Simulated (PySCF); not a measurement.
One of the candidates below gave these computed data.

All candidates are C6H13FSi2.

| technique | computed result |
| --- | --- |
| Rotational structure | rotational constants A, B, C: 1.172, 0.681, 0.550 GHz [GFN2-xTB] |
| Dipole | 2.75 D [PBE0/pcSseg-1] |
| 1H NMR | chemical shifts (computed TMS as zero) by class: 5.30 (1 H), 3.82 (3 H), 2.12 (3 H), 1.34 (3 H), 1.20 (1 H), 0.93 (1 H), 0.78 (1 H) ppm [GIAO PBE0/pcSseg-1] |
| 13C NMR | chemical shifts (computed TMS as zero) by class: 114.6 (1 C), 82.3 (1 C), 23.9 (1 C), 21.8 (1 C), 13.7 (1 C), 5.7 (1 C) ppm [GIAO PBE0/pcSseg-1] |
| NMR, other nuclei | isotropic shieldings of nuclei other than C and H, by class: 373 (1 F), 360 (1 Si), 423 (1 Si) ppm [GIAO PBE0/pcSseg-1] |

Electronic properties: PySCF, gas phase, density fitting. Levels stand in brackets. Geometry: GFN2-xTB, one conformer, isolated molecule. GFN2-xTB frequencies show an imaginary mode (32i cm⁻¹), so this geometry is no minimum at that level. NMR classes are plain means over equivalent atoms (diastereotopic ones count apart unless rotation or inversion swaps them), as if these changed places fast.

**Question.** Which candidate is it?
A. `C[SiH2]/C=C1\CC[SiH2][C@@H]1F`
B. `CC#C[Si@@H](F)[C@@H](C)C[SiH3]`
C. `C=CCC[Si]1(F)C[SiH2]C1`
D. `CC[C@@H]1[SiH2]C=C[SiH2][C@@H]1F`
E. `CC#C[C@@](C)([SiH3])[C@@H](F)[SiH3]`

**Answer.** B. It is `CC#C[Si@@H](F)[C@@H](C)C[SiH3]`. Numbering: `[CH3:1][C:2]#[C:3][Si@@H:4]([F:5])[C@@H:6]([CH3:7])[CH2:8][SiH3:9]`. Its formula, C6H13FSi2, gives 2 degrees of unsaturation: 0 rings and 2 π bonds in the structure found. 6 carbons fall into 6 classes; from least to most shielded: alkyne carbon [C2] (114.6 ppm), alkyne carbon [C3] (82.3 ppm), sp3 carbon bound to silicon [C6] (23.9 ppm), methyl carbon [C7] (21.8 ppm), sp3 carbon bound to silicon [C8] (13.7 ppm), propargylic carbon [C1] (5.7 ppm). Hydrogen classes from least to most shielded: 1 H on a fluorine-bound silicon, Si4 (5.30 ppm), 3 H on an SiH3 silicon, Si9 (3.82 ppm), 3 H on a propargylic carbon, C1 (2.12 ppm), 3 H on a methyl carbon, C7 (1.34 ppm), 1 H on an sp3 carbon bound to silicon, C6 (1.20 ppm), 1 H on an sp3 carbon bound to silicon, C8 (0.93 ppm), 1 H on an sp3 carbon bound to silicon, C8 (0.78 ppm). The other shieldings belong to: 373 ppm, silicon-bound fluorine [F5]; 360 ppm, fluorine-bound silicon [Si4]; 423 ppm, SiH3 silicon [Si9]. The optimised geometry has point group C1 and is an asymmetric top.

The others, at the same levels:
- `C=CCC[Si]1(F)C[SiH2]C1` fails: it has 5 carbon classes against 6; its computed 13C shifts are 150.5 (1 C), 120.1 (1 C), 31.4 (1 C), 24.0 (1 C), 6.6 (2 C) ppm, 1H shifts are 6.13 (1 H), 5.38 (1 H), 5.23 (1 H), 4.69 (1 H), 4.62 (1 H), 2.18 (2 H), 0.90 (2 H), 0.81 (2 H), 0.67 (2 H) ppm and rotational constant A is 2.505 GHz (against 1.172 GHz).
- `C[SiH2]/C=C1\CC[SiH2][C@@H]1F` fails: its computed 13C shifts are 171.6 (1 C), 116.9 (1 C), 93.8 (1 C), 33.9 (1 C), 8.5 (1 C), -7.2 (1 C) ppm, 1H shifts are 5.83 (1 H), 5.66 (1 H), 4.59 (1 H), 4.59 (1 H), 4.30 (1 H), 4.24 (1 H), 2.62 (1 H), 2.15 (1 H), 1.16 (1 H), 1.01 (1 H), 0.29 (3 H) ppm and rotational constant A is 2.170 GHz (against 1.172 GHz).
- `CC[C@@H]1[SiH2]C=C[SiH2][C@@H]1F` fails: its computed 13C shifts are 154.7 (1 C), 152.9 (1 C), 88.8 (1 C), 34.7 (1 C), 21.4 (1 C), 16.6 (1 C) ppm, 1H shifts are 7.33 (1 H), 7.21 (1 H), 5.37 (1 H), 4.55 (1 H), 4.53 (1 H), 4.39 (1 H), 4.33 (1 H), 2.21 (1 H), 1.79 (1 H), 1.37 (1 H), 1.14 (3 H) ppm and rotational constant A is 1.238 GHz (against 1.172 GHz).
- `CC#C[C@@](C)([SiH3])[C@@H](F)[SiH3]` fails: its computed 13C shifts are 98.0 (1 C), 89.4 (1 C), 89.0 (1 C), 27.3 (1 C), 23.7 (1 C), 4.9 (1 C) ppm, 1H shifts are 4.75 (1 H), 4.01 (3 H), 4.01 (3 H), 2.08 (3 H), 1.23 (3 H) ppm and rotational constant A is 1.074 GHz (against 1.172 GHz).

Each candidate is one conformer, not necessarily the lowest. The conformers computed, where there is a choice (atom-mapped SMILES and torsion angles):
- `[CH3:1][C:2]#[C:3][Si@@H:4]([F:5])[C@@H:6]([CH3:7])[CH2:8][SiH3:9]`: C3–Si4–C6–C7 -65°, Si4–C6–C8–Si9 67°
- `[CH2:1]=[CH:2][CH2:3][CH2:4][Si:5]1([F:6])[CH2:7][SiH2:8][CH2:9]1`: C1–C2–C3–C4 -120°, C2–C3–C4–Si5 -177°, C3–C4–Si5–F6 59°
- `[CH3:1][C:2]#[C:3][C@@:4]([CH3:5])([SiH3:6])[C@@H:7]([F:8])[SiH3:9]`: C3–C4–C7–F8 -85°

The conformers of `C[SiH2]/C=C1\CC[SiH2][C@@H]1F` and `CC[C@@H]1[SiH2]C=C[SiH2][C@@H]1F` aren't listed.

Cost: 5 timed runs behind this (PBE0/pcSseg-1 NMR shielding; inputs of 22 atoms) took 46 s to 3.9 min of wall time each (median 94 s), on one thread of various Arm Neoverse and Intel Xeon processors (where recorded). Some hosts were shared with other jobs, which can slow a run.
